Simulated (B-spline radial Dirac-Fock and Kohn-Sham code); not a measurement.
# Cm⁵⁺: non-radiative channels of the N5 vacancy

System: Cm⁵⁺ in the configuration [Rn] 5f5.

Input of the calculation (task.json; shells as n, l, electrons):

```json
{"items": [{
  "Z": 96,
  "q": 5,
  "cfg": [[1, 0, 2], [2, 0, 2], [2, 1, 6], [3, 0, 2], [3, 1, 6], [3, 2, 10], [4, 0, 2], [4, 1, 6], [4, 2, 10], [4, 3, 14], [5, 0, 2], [5, 1, 6], [5, 2, 10], [5, 3, 5], [6, 0, 2], [6, 1, 6]],
  "A": 247,
  "rrms": 5.8153,
  "do": ["binding", "quiet", "decay"],
  "holes": ["K", "L1", "L2", "L3", "M1", "M2", "M3", "M4", "M5", "N1", "N2", "N3", "N4", "N5", "N6", "N7"]
}]}
```

Launch: `python xray_run.py task.json out`

The computed values come from a radial finite-basis atomic code: one-electron (LDA, Dirac) transition rates at Dirac-Fock energies. Kinetic energies are configuration averages from the vacuum level; the two-hole energies are estimated from single-hole states.

```
transition  kinetic energy (eV)  width (meV)  share (%)
   N5-N6O3                42.02          110        2.0
   N5-N7O3                56.11          829       15.1
   N5-N6O4                157.8         54.9        1.0
   N5-N6O5                169.2          755       13.7
   N5-N7O4                171.5          822       14.9
   N5-N7O5                183.4         1460       26.5
   N5-N7P1                257.6          184        3.3
   N5-O1O5                271.0         95.8        1.7
   N5-N7P2                284.9          168        3.0
   N5-N7P3                300.9          147        2.7
   N5-N7O7                307.6         48.5        0.9
   N5-O2O5                346.0         87.3        1.6
   N5-O3O5                421.1          115        2.1
   N5-O4O5                534.0          116        2.1
   N5-O5O5                545.5          130        2.4
   N5-O5O7                668.5         45.8        0.8
```

Coster-Kronig rates are the weakest part of this model and often come out 1.5 to 2.5 times too large. The listed channels hold 94 % of the non-radiative rate. Summed by principal shells, of 5.51 eV in all: NNO 74.7 %, NOO 14.1 %, NNP 9.8 %, NOP 1.3 %.
